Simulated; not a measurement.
K14+, configuration [He] 2s2 2p1. Calculated with a radial shooting solver on a logarithmic mesh with Libxc functionals: Dirac Kohn-Sham, PBEsol, spin-unpolarised, spherical densities, finite nucleus; open shells are shared between the two j in proportion to 2j + 1; Fermi nuclear charge, rms radius 3.4349 fm.

Normalised radial functions P(r) = r R(r) (large component), r in bohr:

| r | 2p1/2 | 2p3/2 | 3s1/2 |
|---|---|---|---|
| 0.004557 | 0.0062 | 0.0052 | 0.1146 |
| 0.006377 | 0.0114 | 0.0100 | 0.1543 |
| 0.008852 | 0.0207 | 0.0187 | 0.2033 |
| 0.01229 | 0.0377 | 0.0349 | 0.2624 |
| 0.01706 | 0.0681 | 0.0642 | 0.3290 |
| 0.02368 | 0.1215 | 0.1161 | 0.3950 |
| 0.03287 | 0.2124 | 0.2052 | 0.4437 |
| 0.04563 | 0.3606 | 0.3512 | 0.4466 |
| 0.06335 | 0.5870 | 0.5754 | 0.3641 |
| 0.08794 | 0.9015 | 0.8885 | 0.1573 |
| 0.1221 | 1.2787 | 1.2660 | -0.1786 |
| 0.1708 | 1.6345 | 1.6252 | -0.5667 |
| 0.2371 | 1.7885 | 1.7854 | -0.7661 |
| 0.3292 | 1.5935 | 1.5972 | -0.5055 |
| 0.457 | 1.0688 | 1.0761 | 0.2683 |
| 0.6344 | 0.4859 | 0.4918 | 1.0816 |
| 0.8806 | 0.1293 | 0.1318 | 1.2283 |
| 1.222 | 0.0163 | 0.0168 | 0.6857 |
| 1.697 | 0.0007 | 0.0008 | 0.1767 |
| 2.356 | 0.0000 | 0.0000 | 0.0170 |

2p1/2: eigenvalue -821.14 eV, 0 radial nodes, <r> = 0.300 bohr, 90 % of the charge inside 0.484 bohr. 2p3/2: eigenvalue -817.13 eV, 0 radial nodes, <r> = 0.302 bohr, 90 % of the charge inside 0.486 bohr. 3s1/2 (empty): eigenvalue -350.66 eV, 2 radial nodes at r = 0.104, 0.414 bohr, <r> = 0.827 bohr, 90 % of the charge inside 1.20 bohr.

The run behind this took 0.07 s on one thread of Intel Xeon Platinum 8259CL. The host was shared, so the time is rough.
